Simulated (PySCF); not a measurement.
Al2(mu-Me)2(H)4 (C₂H₁₀Al₂), SMILES [CH3][AlH2].[CH3][AlH2] (of the two monomers; the molecule is their bridged dimer), neutral, multiplicity 1.

Geometry: ωB97X-D3(BJ)/def2-SVP. The isomer is the one that the SMILES or the coordinates give; other isomers of the formula were not compared.

Computed with ωB97X-D3(BJ)/def2-SVP in PySCF.

Frequencies are harmonic and unscaled.

Computed harmonic wavenumbers and intensities:
| mode | ν (cm⁻¹) | IR (km/mol) | Raman (Å⁴/amu) | depolarisation | moving atoms (share of kinetic energy) |
|---|---|---|---|---|---|
| 1 | 118 | 7.8 | 0.2 | 0.69 | H 42 %, C 36 %, Al 21 % |
| 2 | 192 | 0.0 | 0.0 | – | H 100 % |
| 3 | 202 | 4.3 | 0.1 | 0.75 | H 96 % |
| 4 | 307 | 0.0 | 0.1 | 0.75 | Al 50 %, C 38 %, H 12 % |
| 5 | 355 | 5.4 | 2.9 | 0.70 | Al 55 %, H 25 %, C 20 % |
| 6 | 391 | 42.1 | 0.8 | 0.75 | C 36 %, Al 33 %, H 31 % |
| 7 | 438 | 2.6 | 2.8 | 0.75 | H 86 %, Al 14 % |
| 8 | 440 | 32.2 | 1.6 | 0.58 | H 78 %, Al 22 % |
| 9 | 488 | 3.1 | 5.6 | 0.75 | H 75 %, C 16 %, Al 9 % |
| 10 | 510 | 0.0 | 2.5 | 0.75 | H 98 % |
| 11 | 511 | 6.7 | 25.1 | 0.07 | C 63 %, Al 19 %, H 18 % |
| 12 | 541 | 32.1 | 7.1 | 0.75 | H 47 %, C 36 %, Al 17 % |
| 13 | 583 | 0.0 | 4.1 | 0.75 | H 99 % |
| 14 | 633 | 323.1 | 0.1 | 0.75 | H 74 %, C 20 % |
| 15 | 706 | 187.6 | 4.5 | 0.75 | H 81 %, C 15 % |
| 16 | 738 | 0.0 | 20.9 | 0.75 | H 82 %, C 14 % |
| 17 | 747 | 408.3 | 1.1 | 0.75 | H 96 % |
| 18 | 756 | 468.5 | 4.0 | 0.75 | H 82 %, C 10 %, Al 9 % |
| 19 | 772 | 29.9 | 21.3 | 0.66 | H 92 % |
| 20 | 779 | 95.7 | 1.5 | 0.07 | H 70 %, C 23 % |
| 21 | 1289 | 54.5 | 0.0 | – | H 85 %, C 15 % |
| 22 | 1291 | 0.2 | 0.4 | 0.72 | H 86 %, C 14 % |
| 23 | 1432 | 3.9 | 12.5 | 0.75 | H 96 % |
| 24 | 1438 | 9.7 | 7.3 | 0.44 | H 97 % |
| 25 | 1438 | 2.1 | 6.1 | 0.75 | H 94 % |
| 26 | 1439 | 0.0 | 6.9 | 0.75 | H 94 % |
| 27 | 1952 | 80.2 | 22.9 | 0.75 | H 97 % |
| 28 | 1962 | 343.6 | 156.9 | 0.10 | H 96 % |
| 29 | 1965 | 156.5 | 61.9 | 0.75 | H 96 % |
| 30 | 1971 | 154.2 | 213.6 | 0.06 | H 97 % |
| 31 | 3047 | 0.1 | 243.2 | 0.01 | H 96 % |
| 32 | 3048 | 6.7 | 3.6 | 0.75 | H 96 % |
| 33 | 3112 | 0.0 | 128.0 | 0.75 | H 91 %, C 9 % |
| 34 | 3113 | 5.3 | 31.0 | 0.75 | H 91 %, C 9 % |
| 35 | 3175 | 1.4 | 61.0 | 0.75 | H 91 %, C 9 % |
| 36 | 3176 | 0.0 | 62.2 | 0.69 | H 91 %, C 9 % |
